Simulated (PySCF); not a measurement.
**[V(NCS)(NH3)5]2+: what the settings change**

The complex [V(NCS)(NH3)5]2+ (charge +2) contains V(III), shell d2. The structure is a PBE0-D3(BJ)/def2-SVP, IEF-PCM water geometry optimised for multiplicity 3; coordination octahedral, point group C1, metal–donor distances 1.96–2.14 Å.

```
24

V     0.0000    0.0000    0.0000
N     0.0239   -0.0296    1.9588
C     0.0605   -0.0594    3.1472
S     0.1086   -0.1012    4.7444
N     0.0495    0.0151   -2.1358
H    -0.8740   -0.0223   -2.5746
H     0.5076    0.8481   -2.5143
H     0.5654   -0.7799   -2.5224
N     2.1288   -0.0014   -0.0583
H     2.5425    0.9331   -0.0290
H     2.5083   -0.4975    0.7519
H     2.5280   -0.4618   -0.8801
N    -2.1304    0.0211   -0.0349
H    -2.5584   -0.9072   -0.0516
H    -2.4861    0.4768    0.8093
H    -2.5415    0.5327   -0.8198
N    -0.0297    2.1294   -0.0727
H    -0.0410    2.5141    0.8751
H     0.7767    2.5503   -0.5399
H    -0.8546    2.5131   -0.5406
N    -0.0071   -2.1314   -0.0255
H    -0.0317   -2.5672   -0.9502
H     0.8194   -2.5131    0.4412
H    -0.8072   -2.5113    0.4855
```

Method (PySCF 2.14, density fitting): CASSCF(2,5) with orbitals averaged over all microstates of the shell, strongly contracted NEVPT2 on the averaged canonical orbitals; basis x2c-TZVPall on the metal, x2c-SVPall elsewhere; spin-free X2C; IEF-PCM water; spin-orbit coupling by state interaction with the mean-field operator over all roots.

Base run: NEVPT2 ground state 3T1g-like, next 3T1g-like at 54, then 3T1g-like at 994 cm⁻¹, 10Dq(CASSCF) 18769, B(CASSCF) 939, ζ 189 cm⁻¹, μeff(300 K) 2.73 μB.

Problem. What happens with the basis x2c-TZVPall on all atoms?

Solution. NEVPT2 ground state 3T1g-like, next 3T1g-like at 55, then 3T1g-like at 877 cm⁻¹, 10Dq(CASSCF) 18566, B(CASSCF) 940, ζ 189 cm⁻¹, μeff(300 K) 2.73 μB. It took 140 s against 46 s on a shared host of the same kind.

Problem. What happens with orbitals averaged over the highest spin alone?

Solution. NEVPT2 ground state 3T1g-like, next 3T1g-like at 51, then 3T1g-like at 996 cm⁻¹, 10Dq(CASSCF) 18762, B(CASSCF) 950, ζ 192 cm⁻¹, μeff(300 K) 2.73 μB.

3T1g-like (54 cm⁻¹) lies within 300 cm⁻¹ of 3T1g-like at NEVPT2 level, inside the method's error: they are parts of one split term, whose order is undecided, and g values and low-temperature moments can hang on it. NEVPT2 lifts 3T2g-like from 17293 to 20251 cm⁻¹; on the d shell alone it tends to overshoot states that fill the eg-type orbitals. NEVPT2 on the d shell alone tends to put d–d bands too high for such charged or covalently bound ions.

Hardware for the timed runs behind this: one thread of Arm Neoverse V2. The machines were shared with other jobs.
